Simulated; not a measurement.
The numbers below are computed, except where a source is named.
Ionisation ladder of samarium, from Sm I to Sm XXII. Each ion is in the ground configuration listed by NIST, and IE = E(next ion) - E(this ion). Level of theory: scalar-relativistic Kohn-Sham, LDA (Slater exchange, VWN5 correlation), spin-polarised, spherical densities, finite nucleus; open shells are filled with parallel spins first (spin-orbit coupling, left out, can overturn this in heavy ions); Fermi nuclear charge, rms radius 5.0819 fm (a radial shooting solver on a logarithmic mesh with Libxc functionals).

\begin{tabular}{lrrrrrrrrr}
species & configuration & E (hartree) & IE, Delta-SCF (eV) & -e(HOMO) (eV) & HOMO & <r> HOMO (bohr) & IE, NIST (eV) & kind & error (eV) \\ \hline
Sm I & [Xe] 4f6 6s2 & -10419.5524 & 5.772 & 3.569 & 6s down & 4.35 & 5.644 & exp. & +0.129 \\
Sm II & [Xe] 4f6 6s1 & -10419.3403 & 11.562 & 9.023 & 6s up & 3.81 & 11.08 & semi-emp. & +0.484 \\
Sm III & [Xe] 4f6 & -10418.9154 & 25.490 & 17.249 & 4f up & 0.973 & 23.6 & semi-emp. & +1.940 \\
Sm IV & [Xe] 4f5 & -10417.9786 & 43.692 & 34.130 & 4f up & 0.895 & 41.6 & semi-emp. & +2.052 \\
Sm V & [Xe] 4f4 & -10416.3730 & 64.186 & 53.543 & 4f up & 0.840 & 62.7 & semi-emp. & +1.486 \\
Sm VI & [Xe] 4f3 & -10414.0142 & 91.963 & 75.060 & 4f up & 0.797 & 87 & theory & +4.963 \\
Sm VII & [Kr] 4d10 4f4 5s2 5p4 & -10410.6346 & 99.091 & 86.496 & 4f up & 0.815 & 103 & theory & -3.909 \\
Sm VIII & [Kr] 4d10 4f4 5s2 5p3 & -10406.9930 & 118.70 & 104.00 & 4f up & 0.803 & 118 & theory & +0.7 \\
Sm IX & [Kr] 4d10 4f4 5s2 5p2 & -10402.6308 & 134.20 & 121.88 & 4f up & 0.790 & 141 & theory & -6.8 \\
Sm X & [Kr] 4d10 4f4 5s2 5p1 & -10397.6991 & 149.89 & 140.32 & 4f up & 0.777 & 158 & theory & -8.1 \\
Sm XI & [Kr] 4d10 4f4 5s2 & -10392.1906 & 172.67 & 159.27 & 4f up & 0.764 & 179 & theory & -6.3 \\
Sm XII & [Kr] 4d10 4f3 5s2 & -10385.8452 & 200.41 & 186.27 & 4f up & 0.736 & 208 & theory & -7.6 \\
Sm XIII & [Kr] 4d10 4f2 5s2 & -10378.4801 & 229.60 & 214.75 & 4f up & 0.710 & 237 & theory & -7.4 \\
Sm XIV & [Kr] 4d10 4f1 5s2 & -10370.0426 & 257.02 & 244.62 & 4f up & 0.688 & 257 & theory & 0.0 \\
Sm XV & [Kr] 4d10 4f1 5s1 & -10360.5972 & 278.07 & 268.04 & 4f up & 0.681 & 276 & theory & +2.1 \\
Sm XVI & [Kr] 4d10 4f1 & -10350.3781 & 307.43 & 291.24 & 4f up & 0.671 & 306.5 & semi-emp. & +0.9 \\
Sm XVII & [Kr] 4d10 & -10339.0803 & 476.28 & 459.28 & 4d & 0.621 & 474 & theory & +2.3 \\
Sm XVIII & [Kr] 4d9 & -10321.5771 & 511.07 & 493.78 & 4d down & 0.614 & 506 & theory & +5.1 \\
Sm XIX & [Kr] 4d8 & -10302.7958 & 546.41 & 528.86 & 4d down & 0.606 & 543 & theory & +3.4 \\
Sm XX & [Kr] 4d7 & -10282.7154 & 582.28 & 564.49 & 4d down & 0.599 & 581 & theory & +1.3 \\
Sm XXI & [Kr] 4d6 & -10261.3169 & 618.62 & 600.61 & 4d down & 0.592 & 617 & theory & +1.6 \\
Sm XXII & [Kr] 4d5 & -10238.5829 & 664.68 & 645.98 & 4d up & 0.584 & 658 & theory & +6.7 \\
\end{tabular}

Reference values: NIST Atomic Spectra Database (exp. = measured, semi-emp. = semi-empirical, theory = theoretical value adopted there). Errors are taken from the NIST values before rounding. The ionisation energy per charge of the ion left behind rises most, in proportion, at Sm III ([Xe] 4f6), from 5.781 to 8.497 eV. Against the entries that are not theoretical the mean signed error is +3.7 % and the largest +8.2 %. Open shells are spherical and high-spin; term and fine-structure splittings are not resolved. Spin-orbit splitting is averaged out at the scalar-relativistic level.

Run times: 23 timed runs behind this needed 0.17 to 0.28 s of wall time each (median 0.22 s), on one thread (processor not recorded).
